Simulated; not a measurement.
Two structures of C2H9AlSi, closed shell, reached by relaxing down either side of one saddle point (PBE0-D4/def2-TZVP). Energies are electronic, without zero-point energy. Basis: def2-TZVPP and def2-QZVPP; cores frozen in the correlated methods. Extrapolation: Hartree–Fock as exp(−7.88 √X), correlation as X^−2.97. First:

| atom | x (Å) | y (Å) | z (Å) |
| --- | --- | --- | --- |
| Al1 | -0.1389 | -0.0855 | -0.1651 |
| Si2 | 1.1663 | 0.8034 | 1.7303 |
| C3 | -0.4241 | -2.0158 | -0.2961 |
| H4 | 0.5344 | -2.5398 | -0.3846 |
| C5 | -0.8150 | 1.1719 | -1.5018 |
| H6 | 0.6705 | 2.1294 | 2.2054 |
| H7 | 2.5939 | 1.0102 | 1.3361 |
| H8 | 1.1856 | -0.1038 | 2.9156 |
| H9 | -1.0422 | -2.3034 | -1.1502 |
| H10 | -0.8974 | -2.4044 | 0.6120 |
| H11 | -1.4603 | 1.9252 | -1.0369 |
| H12 | -1.3826 | 0.6876 | -2.3003 |
| H13 | 0.0102 | 1.7251 | -1.9641 |

Second:

```xyz
13
angstrom
Al 0.5156 -0.0073 -1.1358
Si 0.3498 -0.4232 2.0223
C 0.1248 -1.2141 0.3499
H 1.9504 -0.0759 -1.8212
C -0.8150 1.2729 -1.7640
H -0.5605 0.7486 2.1650
H 1.7447 0.0798 2.1788
H 0.0759 -1.3528 3.1533
H -0.9171 -1.5496 0.2828
H 0.7714 -2.0968 0.2975
H -0.3977 2.2841 -1.8078
H -1.7089 1.3036 -1.1363
H -1.1332 1.0306 -2.7842
```

(1) Which bonds change from the first to the second?

(2) Give the saddle point's structure and its height above each. (An estimate is asked for; the value comes from the calculation.)

The search had been set up for a 1,2-elimination (forming Si2–H4, breaking Al1–Si2, C3–H4); from that guess it ended on this step instead.

T1 diagnostic: at most 0.015. The restricted Hartree–Fock reference is unstable towards an unrestricted one at one or more of these structures. A large double-excitation amplitude points to some diradical character; no triplet was computed.

## Answers

(1) C₂H₉AlSi ([CH3][Al]([CH3])[SiH3]) → C₂H₉AlSi ([CH3][AlH][CH2][SiH3]); bonds formed: Al1–H4, Si2–C3; bonds broken: Al1–Si2, C3–H4.

(2) The calculation gives: 3.085 eV above the first and 3.136 eV above the second (CCSD(T) at an estimated basis limit (MP2 extrapolated from triple and quadruple zeta, plus CCSD(T) − MP2 in triple zeta)).
```xyz
13
angstrom
Al -0.7035 -0.1618 -0.3112
Si 1.1284 0.3515 1.5322
C -0.6274 -1.9870 -0.1111
H 0.8084 -0.7954 0.2762
C -0.8423 1.2840 -1.6096
H 0.5203 1.6573 1.9316
H 2.5227 0.6537 1.1150
H 1.1292 -0.5651 2.6985
H -1.0105 -2.7765 -0.7591
H -0.3311 -2.3757 0.8627
H -1.3552 2.1568 -1.1984
H -1.3923 0.9538 -2.4951
H 0.1534 1.6043 -1.9313
```

Labels in which every atom is bracketed show which atoms are joined, not bond orders.

For scale, one of the runs: CCSD(T)/def2-TZVPP, 272 basis functions, launched by `dft run in.yaml --threads 4 --pin off --events-out ev --progress --plain --max-ram 9574MiB`. Time: 3.1 min of wall clock on 4 CPU threads of an Arm Neoverse N1; the host was shared. Peak host memory: 6.7 GiB.
